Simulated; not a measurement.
Reactions of ClH6InO2Si2, SMILES `[SiH3][O][In]([Cl])[O][SiH3]`.

Gas-phase electronic energies from the program, PBE0-D4/def2-TZVP geometries. CCSD(T)/CBS is the MP2 limit (def2-TZVPP, def2-QZVPP) plus CCSD(T) − MP2 in def2-TZVPP, frozen cores. DFT in def2-TZVPP. B3LYP here is the variant with VWN-RPA as its local correlation; programs differ in this. def2 core potentials past Kr. For Ge, In, Mg outer-core shells are correlated without core-valence functions, which leaves a few kJ/mol of doubt a bond. Scalar relativity is left out up to krypton. One conformer a species, not always the lowest.

| reaction | HF/CBS(def2) (kJ/mol) | B3LYP-D4 (kJ/mol) | CCSD(T)/CBS(def2) (kJ/mol) |
| --- | --- | --- | --- |
| `[SiH3][O][In]([Cl])[O][SiH3]` + `CBCl` → `CB([SiH3])Cl` + `[OH][In]([Cl])[O][SiH3]` | 156 | 119 | 120 |
| `[SiH3][O][In]([Cl])[O][SiH3]` + `[OH][In]([OH])[OH]` → `[OH][In]([OH])[O][SiH3]` + `[OH][In]([Cl])[O][SiH3]` | 4 | 2 | 0 |
| `[SiH3][O][In]([Cl])[O][SiH3]` + `[SiH3][NH][GeH3]` → `[SiH3][N]([SiH3])[GeH3]` + `[OH][In]([Cl])[O][SiH3]` | 67 | 42 | 40 |
| `[SiH3][O][In]([Cl])[O][SiH3]` + `[OH][Mg][N]([SiH3])[SiH3]` → `[SiH3][O][Mg][N]([SiH3])[SiH3]` + `[OH][In]([Cl])[O][SiH3]` | -17 | -20 | -24 |
| `[SiH3][O][In]([Cl])[O][SiH3]` + `[SiH3]C1=CN1` → `[SiH3]C1=CN1[SiH3]` + `[OH][In]([Cl])[O][SiH3]` | 99 | 71 | 75 |
| `[SiH3][O][In]([Cl])[O][SiH3]` + `[OH][GeH2][OH]` → `[OH][GeH2][O][SiH3]` + `[OH][In]([Cl])[O][SiH3]` | 0 | -5 | -4 |
| `[SiH3][O][In]([Cl])[O][SiH3]` + `B[SiH2]N` → `B[SiH2]N[SiH3]` + `[OH][In]([Cl])[O][SiH3]` | 64 | 46 | 46 |
| `[SiH3][O][In]([Cl])[O][SiH3]` + `C[O][Al]([F])[O][SiH3]` → `[SiH3][O][In]([O][SiH3])[O][SiH3]` + `C[O][Al]([F])[Cl]` | 89 | 73 | 65 |
| `[SiH3][O][In]([Cl])[O][SiH3]` + `FCN[SiH3]` → `FCN[SiH2][SiH3]` + `[OH][In]([Cl])[O][SiH3]` | 139 | 100 | 103 |
| `[SiH3][O][In]([Cl])[O][SiH3]` + `C[SiH](F)[SiH3]` → `C[Si](F)([SiH3])[SiH3]` + `[OH][In]([Cl])[O][SiH3]` | 142 | 99 | 104 |

Largest T1 diagnostic: 0.017, for `[OH][In]([OH])[OH]`.

Wall-clock times of runs on species here (7 to 16 atoms): PBE0-D4/def2-TZVPP single point (23 runs), 0.8 to 18 s each on 2 to 4 threads, plus one NVIDIA H100 GPU for 4 of the runs; PBE0-D4/def2-TZVP vibrational analysis (17 runs), 27 s to 7.9 min each on 2 to 4 threads, plus one NVIDIA H100 GPU for 2 of the runs. They ran on various AMD EPYC, Arm Neoverse and Intel Xeon processors (where recorded). Some hosts and some GPUs were shared, so the times are rough. The program was a development build.
